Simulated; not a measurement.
C6H18Cl3CrN2⁺, that is Cr(NMe3)2Cl3 with one electron fewer. Total charge 1; triplet. Geometry r2SCAN-D4/def2-SVP, that of the neutral quartet; atoms count from 1.

```csv
atom,x (Å),y (Å),z (Å)
Cr1,0.006,0.006,-0.009
N2,1.302,-1.726,-0.246
C3,2.169,-1.809,0.948
C4,0.499,-2.964,-0.366
C5,2.150,-1.606,-1.453
H6,2.843,-2.682,0.865
H7,1.542,-1.913,1.845
H8,2.767,-0.890,1.023
H9,-0.092,-3.109,0.547
H10,-0.179,-2.868,-1.224
H11,1.173,-3.828,-0.518
H12,1.507,-1.538,-2.341
H13,2.763,-0.699,-1.384
H14,2.802,-2.496,-1.532
N15,-1.299,1.727,0.255
C16,-0.982,2.339,1.563
C17,-1.093,2.731,-0.813
C18,-2.719,1.311,0.232
H19,-1.607,3.239,1.720
H20,0.079,2.626,1.578
H21,-1.177,1.611,2.361
H22,-0.058,3.091,-0.786
H23,-1.285,2.265,-1.789
H24,-1.790,3.576,-0.659
H25,-2.937,0.840,-0.736
H26,-2.904,0.587,1.035
H27,-3.366,2.197,0.368
Cl28,1.803,1.387,-0.204
Cl29,-1.025,-1.027,1.753
Cl30,-0.891,-0.377,-2.032
```

Single mean-field runs in def2-TZVP are fitted with def2-universal-jkfit. The charge 1 triplet is spin-contaminated (final ⟨S²⟩ up to 2.20, 2.00 for a pure state).

Q: Estimate the Mulliken populations of the heavy atoms from the PBE0/def2-TZVP orbitals of the program.

A: 
```tsv
atom	charge (e)	spin (α − β)	d electrons
Cr1	0.42	2.72	4.37
N2	-0.14	-0.09	–
C3	-0.28	0.00	–
C4	-0.27	0.00	–
C5	-0.28	0.00	–
N15	-0.14	-0.09	–
C16	-0.28	0.00	–
C17	-0.28	0.00	–
C18	-0.27	0.00	–
Cl28	-0.21	-0.17	–
Cl29	-0.22	-0.16	–
Cl30	-0.18	-0.19	–
```
Mulliken values depend strongly on the basis.

Q: Where does the spin sit?

A: Summed by element: Cr 2.72, N -0.19, C -0.01, H -0.01, Cl -0.52, of 2 unpaired in all. Largest on single atoms: Cr1 2.72, Cl30 -0.19, Cl28 -0.17.

Q: And the Mayer bond orders between heavy atoms (over 0.3)?

A: Cr1–N2 0.61 (2.18 Å); Cr1–N15 0.61 (2.18 Å); Cr1–Cl28 1.16 (2.27 Å); Cr1–Cl29 1.14 (2.29 Å); Cr1–Cl30 1.21 (2.25 Å); N2–C3 0.90 (1.48 Å); N2–C4 0.91 (1.48 Å); N2–C5 0.91 (1.48 Å); N15–C16 0.90 (1.48 Å); N15–C17 0.91 (1.48 Å); N15–C18 0.91 (1.48 Å).
